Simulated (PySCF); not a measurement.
## An excited-state table with gaps

Species: C4H13NSSi.
SMILES: `CS[SiH2]NC(C)C`

Level of theory: PySCF 2.14.0, density-fitted response routines, TDDFT PBE0/def2-SVPD, vertical, gas phase, core orbitals frozen in the response. One conformer (not necessarily the lowest) at the GFN2-xTB geometry, without solvent, vibrations or thermal averaging. Torsions of this conformer, `[CH3:1][S:2][SiH2:3][NH:4][CH:5]([CH3:6])[CH3:7]`: C1–S2–Si3–N4 64°, S2–Si3–N4–C5 -179°, Si3–N4–C5–C6 151°.

Lowest singlets, with some entries withheld (?).

```csv
state,E (eV),f,"main configurations (H = HOMO, L = LUMO)"
S1,?,0.0040,?
S2,?,?,"H→L (60%), H-1→L (22%), H→L+2 (14%)"
S3,5.98,0.014,"H-1→L (72%), H→L (13%), H→L+2 (10%)"
S4,6.25,?,?
S5,6.37,0.031,?
S6,6.56,?,"H-1→L+2 (62%), H-1→L+1 (33%)"
```

Q: Supply the missing values.

A: 
- S1: E = 5.83 eV; H→L+1 (71%), H→L+2 (21%)
- S2: E = 5.91 eV; f = 0.0086
- S4: f = 0.0041; H→L+2 (28%), H-1→L+1 (28%), H→L+1 (16%)
- S5: H-1→L+1 (32%), H-1→L+2 (22%), H→L+2 (19%)
- S6: f = 0.0033

Q: Where do the lowest triplets lie (Tamm–Dancoff)?

A: T1 5.38 eV, H→L+2 (44%), H→L+1 (39%); T2 5.59 eV, H→L (68%), H→L+1 (20%). E(S1) − E(T1) = +0.45 eV.

Q: What is the mean static polarisability from the same response equations?

A: 105.6 au (15.65 Å³), with principal values 89.8, 103.8 and 123.2 au.

Q: How far apart are S2 and S6, in eV and cm⁻¹?

A: 6.557 − 5.913 = 0.644 eV, or about 5200 cm⁻¹.

Without π bonds the low states may be Rydberg-like; a valence basis with one diffuse set may place them up to an eV too high.

Run time: the TDDFT PBE0/def2-SVPD run behind this (20 atoms in its input) took 54 s (wall time) on one thread of Arm Neoverse V2, with a peak memory of 1.1 GiB. The host was shared with other jobs, which can slow a run.
